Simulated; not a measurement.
FH4O2ScSi, SMILES `[OH][Sc]([F])[O][SiH3]`. The species carries charge 0 and has multiplicity 1.

```xyz
9

O    -1.187    1.670    1.984
Sc   -0.953   -0.037    1.298
F    -1.773   -1.489    2.102
O     0.121   -0.335   -0.230
Si    1.050   -0.542   -1.552
H    -1.301    2.551    2.327
H     2.308    0.247   -1.434
H     1.411   -1.976   -1.723
H     0.323   -0.090   -2.770
```

**Question.** What are the harmonic wavenumbers in cm⁻¹ at PBE0-D4/def2-TZVP (finite differences of forces, unscaled)? (An estimate is asked.)

**Answer.** The calculation gave: 10i, 47, 60, 135, 156, 177, 203, 416, 440, 670, 727, 732, 753, 954, 957, 985, 1045, 2204, 2206, 2212, 4005.

Wall-clock time of a run on this molecule: PBE0-D4/def2-TZVP vibrational analysis, 2.2 min. It ran on 4 threads of Arm Neoverse V1. Shared host; development build.
